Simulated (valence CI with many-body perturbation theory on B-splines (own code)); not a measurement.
# Basis-set convergence for Mc⁴²⁺

Computed by configuration interaction combined with many-body perturbation theory (CI+MBPT): five valence electrons over a frozen Dirac-Fock core [Xe] 4f14, radial functions for each j: 7 s, 7 p, 8 d, 6 f, 4 g, 1 h, with the one-electron correlation potential Σ1, the two-electron term Σ2, the three-electron term Σ3, Breit, model QED; selected CI, second order for the rest, scaled by the run's own slope (own B-spline code, finite nucleus).

No measured spectrum was set against this ion. As an estimate, large intervals hold to a few tenths of a per cent, small ones and those within an open d or f shell to about a per cent. Among the levels kept, up to 280 cm⁻¹ of a level comes from second order outside the variational space, and about a tenth of that is noise between levels of different J, which matters for small intervals. The list stops below the first excitations out of the core. Only levels of the ground parity were solved; by the run's estimate the other parity begins above the list, which can be wrong where configurations are misplaced. The start configuration was taken from a lighter ion of the sequence.

The reference run has the lowest level (5d3/2^4 5d5/2) J=5/2 and an ionisation energy of 1587.77 eV. Its largest variational space holds 20000 state functions.

Levels are named by their leading jj configuration (3d3/2^4 stands for four electrons in 3d with j = 3/2), which in mixed levels can hold well under half, so a name can repeat and another be missing. Letters in brackets count levels of one name in rising energy.

Changed runs:
A. basis 6 s, 6 p, 5 d, 5 f, 1 g
B. basis 5 s, 5 p, 4 d, 4 f

Excitation energies of the reference run in cm⁻¹, and shifts in cm⁻¹:

```
                      Level  Reference      A      B
(5d3/2^3 5d5/2^2) J=5/2 [a]     337979   -307   -819
(5d3/2^3 5d5/2^2) J=7/2 [a]     368987   -193   +211
(5d3/2^3 5d5/2^2) J=3/2 [a]     373464    -82   +204
   (5d3/2^3 5d5/2^2) J=11/2     376970    -13   +342
    (5d3/2^3 5d5/2^2) J=9/2     389486   -115   +804
(5d3/2^3 5d5/2^2) J=5/2 [b]     399238    -76  +1228
(5d3/2^3 5d5/2^2) J=7/2 [b]     410091    -52  +1349
    (5d3/2^3 5d5/2^2) J=1/2     411145   -5.5  +1479
(5d3/2^3 5d5/2^2) J=3/2 [b]     460253   +205  +2217
(5d3/2^2 5d5/2^3) J=5/2 [a]     703262   -404   -907
(5d3/2^2 5d5/2^3) J=7/2 [a]     728811   -342   +8.7
   (5d3/2^2 5d5/2^3) J=11/2     733915   -181    +95
     Ionisation energy (eV)    1587.77  -0.08  -0.26
```

Timing: 3 timed runs behind this took 92 s to 4.4 min of wall time each, on one thread of Arm Neoverse N1. The hosts were shared with other jobs.
